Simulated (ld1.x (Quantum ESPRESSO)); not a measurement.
Logarithmic derivatives: nickel, ultrasoft

nickel, ultrasoft, made with ld1.x (Quantum ESPRESSO) 7.5 (PBEsol, fully relativistic). Core [Ne], reference 3s2 3p6 3d8 4s1.5 4p0 (charge +0.5). Waves: 3s (bound): rcut 1.10, rcutus 1.45 bohr; 4s (bound): rcut 1.10, rcutus 1.45 bohr; 3p (bound): rcut 1.30, rcutus 1.50 bohr; 4p (bound, empty): rcut 1.30, rcutus 1.50 bohr; 3d (bound): rcut 1.15, rcutus 1.35 bohr; 3d channel at 1.6 Ry: rcut 1.15, rcutus 1.35 bohr. Local part: all-electron potential smoothed inside 1.10 bohr (lloc = -2). Core correction: Bessel-smoothed model core inside 1.35 bohr. Augmentation charge: built from norm-conserving waves at rcut, not smoothed further.

Open shells are filled in proportion to 2j + 1 (rel_dist='average').

The phase is arctan(r·u′/u) with u = r·R(r), unwrapped; energies in Ry, scanned from -10 to 5 Ry. A pole is an energy at which the radial function vanishes at the test radius. The pseudo phase is shifted by a multiple of π to meet the all-electron one at the reference energy, and phase errors are pseudo minus all-electron; the curves can meet again beyond the range given. Levels narrower than the energy grid can be missing from the lists of poles.

| channel | radius (bohr) | reference energy (Ry) | poles, all-electron | poles, pseudo | unbroken range about the reference energy with phases within 0.05 rad | phase error 1 Ry above the reference energy (rad) |
| --- | --- | --- | --- | --- | --- | --- |
| s | 1.65 | -0.68 | -8.26 | -8.35, -4.28, 2.72 | not even at the reference energy | +0.473 |
| p1/2 | 1.65 | -0.31 | -5.36 | -5.42 | not even at the reference energy | +0.402 |
| p3/2 | 1.65 | -0.31 | -5.18 | -5.24 | not even at the reference energy | +0.378 |
| d3/2 | 1.65 | -0.98 | -0.27 | -0.31, 1.18 | not even at the reference energy | -0.002 |
| d5/2 | 1.65 | -0.97 | -0.25 | -0.28, 1.31 | not even at the reference energy | -0.001 |

A Bessel basis up to 400 Ry misses an occupied level by 2.15 Ry, so cutoffs and ghosts were not judged. Its overlap operator is not positive definite in a basis up to 400 Ry (lowest eigenvalue s -1.81), so the file is unfit for use: the generalised eigenproblem breaks down once the basis is large enough, and its test numbers describe a broken file. The potential misses its own reference levels by up to 1.3 eV, so it is not fit for use.

Phases in the d5/2 channel:

```csv
E (Ry),all-electron,pseudo
-10.00,1.378,1.382
-9.76,1.375,1.380
-9.52,1.373,1.377
-9.28,1.370,1.375
-9.04,1.367,1.372
-8.80,1.365,1.370
-8.56,1.362,1.367
-8.32,1.359,1.364
-8.08,1.355,1.361
-7.84,1.352,1.358
-7.60,1.348,1.355
-7.36,1.344,1.351
-7.12,1.340,1.347
-6.88,1.336,1.343
-6.64,1.331,1.339
-6.40,1.327,1.335
-6.16,1.321,1.330
-5.92,1.316,1.325
-5.68,1.310,1.319
-5.44,1.303,1.313
-5.20,1.296,1.307
-4.96,1.288,1.300
-4.72,1.280,1.292
-4.48,1.270,1.283
-4.24,1.259,1.273
-4.00,1.247,1.262
-3.76,1.233,1.248
-3.52,1.217,1.233
-3.28,1.198,1.214
-3.04,1.175,1.191
-2.80,1.145,1.161
-2.56,1.107,1.121
-2.32,1.055,1.066
-2.08,0.979,0.980
-1.84,0.856,0.833
-1.60,0.629,0.537
-1.36,0.154,-0.094
-1.12,-0.599,-0.846
-0.88,-1.124,-1.240
-0.64,-1.377,-1.428
-0.40,-1.513,-1.534
-0.16,-1.598,-1.605
0.08,-1.658,-1.658
0.32,-1.704,-1.706
0.56,-1.742,-1.760
0.80,-1.775,-1.859
1.04,-1.806,-2.872
1.28,-1.836,-4.689
1.52,-1.865,-4.801
1.76,-1.896,-4.846
2.00,-1.928,-4.874
2.24,-1.963,-4.896
2.48,-2.002,-4.915
2.72,-2.046,-4.931
2.96,-2.098,-4.947
3.20,-2.158,-4.962
3.44,-2.231,-4.977
3.68,-2.320,-4.992
3.92,-2.431,-5.007
4.16,-2.570,-5.022
4.40,-2.743,-5.038
4.64,-2.949,-5.055
4.88,-3.180,-5.072
```

Run time: the calculation behind this took 10 s of wall time on one thread (processor not recorded).
